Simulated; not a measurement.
Species: Pu III. Configuration: [Rn] 5f3.5 7s2 7p0.5 (fractional occupations, a model configuration). All-electron calculation, scalar-relativistic Kohn-Sham, r2SCAN, spin-polarised, spherical densities, finite nucleus; open shells are filled with parallel spins first (spin-orbit coupling, left out, can overturn this in heavy ions); meta-GGA in the generalised Kohn-Sham scheme; Fermi nuclear charge, rms radius 5.8948 fm. Program: a radial shooting solver on a logarithmic mesh with Libxc functionals.

Radial electron density D(r) = 4 pi r^2 rho(r):

r (bohr),D(r) (e/bohr),spin D(r)
0.0007364,16.57,-0.0000184
0.0008641,20.46,-0.0000225
0.001014,25.13,-0.0000274
0.00119,30.71,-0.0000330
0.001385,36.95,-0.0000390
0.001626,44.57,-0.0000459
0.001908,53.32,-0.0000532
0.002239,63.19,-0.0000603
0.002627,74.04,-0.0000664
0.003083,85.64,-0.0000701
0.003618,97.57,-0.0000695
0.004246,109.2,-0.0000615
0.004983,119.9,-0.0000422
0.005847,128.6,-0.00000616
0.006807,134.2,0.0000495
0.007988,136.8,0.000138
0.009374,135.6,0.000264
0.011,131.3,0.000433
0.01291,125.5,0.000642
0.01515,120.8,0.000875
0.01778,120.3,0.00109
0.02086,126.6,0.00122
0.02448,140.3,0.00113
0.02873,159.0,0.000660
0.03372,176.5,-0.000320
0.03925,185.6,-0.00170
0.04606,182.5,-0.00311
0.05405,168.3,-0.00293
0.06343,152.5,0.00240
0.07444,147.3,0.0195
0.08735,157.7,0.0591
0.1025,174.5,0.135
0.1203,178.9,0.259
0.1412,160.3,0.433
0.1657,129.7,0.636
0.1929,111.6,0.805
0.2263,115.9,0.876
0.2656,129.2,0.755
0.3117,126.0,0.451
0.3658,99.69,0.110
0.4292,67.78,-0.0175
0.5037,48.66,0.295
0.5911,42.99,1.11
0.6937,39.75,2.19
0.814,32.46,3.08
0.9553,23.63,3.48
1.112,17.36,3.31
1.305,13.22,2.66
1.531,9.894,1.78
1.797,6.610,0.981
2.109,3.919,0.454
2.475,2.306,0.225
2.904,1.550,0.178
3.408,1.111,0.188
4,0.7036,0.176
4.694,0.3505,0.121
5.464,0.1375,0.0613
6.412,0.03730,0.0209
7.525,0.007180,0.00488
8.831,0.0009551,0.000757

D(r) has 4 maxima, at r = 0.00825, 0.0409, 0.115, 0.283 bohr, and minima at 0.0167, 0.0727, 0.202 bohr, inside which lie 1.83, 10.85, 30.16 electrons.

Timing: the calculation behind this took 0.27 s of wall time on one thread (processor not recorded).
